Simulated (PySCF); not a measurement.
## Assigning NMR signals

Bonds (- single, = double, # triple, : aromatic): C1-C2, C2-C3, C2-O4, O4-Si5, Si5-O6, O6-Si7, Si7-O8, Si7-O9. C1 carries H10, H11, H12; C2 carries H13; C3 carries H14, H15, H16; Si5 carries H17, H18; Si7 carries H19; O8 carries H20; O9 carries H21.

All values are calculated (PySCF 2.14): shieldings: GIAO PBE0/pcSseg-1, coordinates at the GFN2-xTB level. Fast rotation and ring inversion assumed for equivalent nuclei, non-relativistic, single conformer, isolated molecule.

δ = σ(ref) − σ, references computed at the same level: TMS for 13C and 1H.

**Question.** Assign these signals to the numbered atoms. 13C{1H} NMR (computed): δ 68.3, 28.4.

**Answer.** 
68.3 → C2, sp3 CH bonded to O: deshielded by the electronegative neighbour
28.4 → C1/C3, methyl carbon: saturated and bonded to C and H only

**Question.** Assign these signals to the numbered atoms. 1H NMR (400 MHz, computed): δ 5.21 (s, 2H), 4.55 (s, 1H), 4.44 (sept, 1H), 2.03 (br s, 2H), 1.30 (d, 6H).

**Answer.** 
| δ (ppm) | atoms | environment | reason |
| --- | --- | --- | --- |
| 5.21 | H17/H18 | hydrogen on a silicon bonded to 2 O | – |
| 4.55 | H19 | hydrogen on a silicon bonded to 3 O | – |
| 4.44 | H13 | hydrogen on an sp3 CH bonded to O | its carbon carries O, hence the downfield position |
| 2.03 | H20/H21 | hydrogen on an oxygen bonded to Si | exchangeable, gas-phase position |
| 1.30 | H10/H11/H12/H14/H15/H16 | hydrogen on a methyl carbon | – |

H19 and H13 lie closer than the usual error of such a calculation, so a measured spectrum could show them in the other order.

The OH or NH signal is concentration- and solvent-dependent in practice; the value given is the gas-phase one. Shifts are as computed. Against solution values, carbons near 30 ppm lie about +3 ppm off and those near 130 ppm about +5 ppm. Of 1309 compounds with measured shifts, 239 miss one by over three times the rms of a fit or turn the order of signals round; such compounds aren't used in these exercises. Multiplicities follow the n + 1 count of equivalent neighbours, as no J values were calculated; m marks all less simple cases, F and P coupling included.

Cost: the PBE0/pcSseg-1 NMR shielding run behind this (21 atoms in its input) took 1.9 min (wall time) on one thread of Arm Neoverse N1, with a peak memory of 1.1 GiB. The host was shared with other jobs, which can slow a run.
